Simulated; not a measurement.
Consider the ligand exchange at the Si–N bond: `C[Si](F)(Cl)N=C=O` + ethanol → `CCO[Si](C)(F)Cl` + `N=C=O`.

Gas-phase electronic energies from the program, PBE0-D4/def2-TZVP geometries. CCSD(T)/CBS adds triple-zeta CCSD(T) − MP2 to the extrapolated MP2 energy (def2 sets, frozen cores). This one scheme is used for every species. Functionals use def2-TZVPP. B3LYP here is the variant with VWN-RPA as its local correlation; programs differ in this. Each species was taken in one conformer, which may not be the lowest.

```csv
level,ΔE (kJ/mol),difference from CCSD(T)/CBS
PBE-D4,-17.7,1.1
r2SCAN-D4,-20.0,-1.2
PBE0-D4,-15.5,3.3
B3LYP-D4,-20.1,-1.3
ωB97X-V,-19.5,-0.7
ωB97M-V,-19.9,-1.1
B2PLYP,-17.2,1.6
PBE,-14.7,4.1
r2SCAN,-18.9,-0.1
PBE0,-12.6,6.2
B3LYP,-15.5,3.3
HF/def2-TZVPP,-11.8,7.0
MP2/def2-TZVPP,-16.8,2.0
SCS-MP2/def2-TZVPP,-16.9,1.9
CCSD/def2-TZVPP,-17.7,1.1
CCSD(T)/def2-TZVPP,-19.0,-0.2
HF/def2-QZVPP,-12.3,6.5
MP2/def2-QZVPP,-16.8,2.0
SCS-MP2/def2-QZVPP,-16.8,2.0
HF/CBS(def2),-12.3,6.5
MP2/CBS(def2),-16.5,2.3
CCSD/CBS(def2),-17.5,1.3
CCSD(T)/CBS,-18.8,0
```

Largest T1 diagnostic among the species: 0.018.

In def2-TZVPP, CCSD(T) changes the Hartree–Fock value by −7.1 kJ/mol (the triples alone add −1.3 kJ/mol) and MP2 changes it by −4.9 kJ/mol. The D4 term adds −4.6 kJ/mol with B3LYP and −2.8 kJ/mol with PBE0; it sums over pairs of atoms, weighted by their polarisabilities, and B3LYP, whose exchange is more repulsive, gets the larger term.

CCSD(T)/CBS has its own doubt, a few kJ/mol and more with outer-core shells, so smaller differences from it don't rank the levels.

Wall times of runs on species here (4 to 15 atoms): PBE-D4/def2-TZVPP single point (4 runs), 1.2 to 6.5 s each on 2 threads, plus one NVIDIA H100 GPU for 2 of the runs; PBE0-D4/def2-TZVP vibrational analysis (3 runs), 16 s to 2.5 min each on 2 threads, plus one NVIDIA H100 GPU for one of the runs. The processor was AMD EPYC 7R13 (where recorded). Some hosts and some GPUs were shared with other jobs. The program was a development build.
